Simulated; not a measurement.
Isolated molecules relaxed with PBE0-D4/def2-TZVP; ΔE leaves out vibrations. CCSD(T)/CBS is the MP2 limit (def2-TZVPP, def2-QZVPP) plus CCSD(T) − MP2 in def2-TZVPP, frozen cores. DFT in def2-TZVPP. One conformer a species, not always the lowest. Close contacts that the SMILES don't draw, and that count in the energies: Al···F 1.99 Å in `[F][Al]([F])[S][AlH2]`.

Reaction (ligand exchange at the Al–C bond): `C=[C]([AlH2])[SiH2]O` + `[F][Al]([F])[SH]` → `[F][Al]([F])[S][AlH2]` + `C=C[SiH2]O`

Task: Is it downhill or uphill in electronic energy at CCSD(T)/CBS, and by how much? (Best estimate.)

Result: the program gave: Downhill: ΔE = -1.38 eV.

Task: What do these levels give: LDA (SPW92), BHLYP-D4, ωB97M-V, r2SCAN0, BHLYP, MP2/def2-SVP? (Estimate.)

Result: the program gave: LDA (SPW92) -1.46, BHLYP-D4 -1.33, ωB97M-V -1.38, r2SCAN0 -1.45, BHLYP -1.34, MP2/def2-SVP -1.51 eV.

Task: What do rigid-rotor, harmonic-oscillator terms from PBE0-D4/def2-TZVP frequencies (298.15 K, 1 bar) make of the CCSD(T)/CBS value? (Estimate.)

Result: The calculation gave: ΔZPE = +0.12 eV, ΔH = -1.28 eV, ΔS = -26 J/(mol·K), ΔG = -1.20 eV.

Largest T1 diagnostic among the species: 0.012.

From PBE to PBE0 (25 % exact exchange), in def2-TZVPP and without D4, ΔE moves by −0.04 eV. In def2-TZVPP, CCSD(T) changes the Hartree–Fock value by −0.05 eV (the triples alone add −0.01 eV) and MP2 changes it by −0.07 eV.

Wall times of runs on species here (5 to 12 atoms): PBE0-D4/def2-TZVPP single point (4 runs), 1.1 to 5.5 s each; B97M-V/def2-TZVPP single point (4 runs), 2.3 to 19 s each; MP2/def2-QZVPP single point (4 runs), 5.5 to 40 s each; PBE0-D4/def2-TZVP vibrational analysis (4 runs), 26 s to 4 min each. They ran on 2 to 4 threads of Arm Neoverse V1 (where recorded). Some hosts were shared, so the times are rough. The program was a development build.
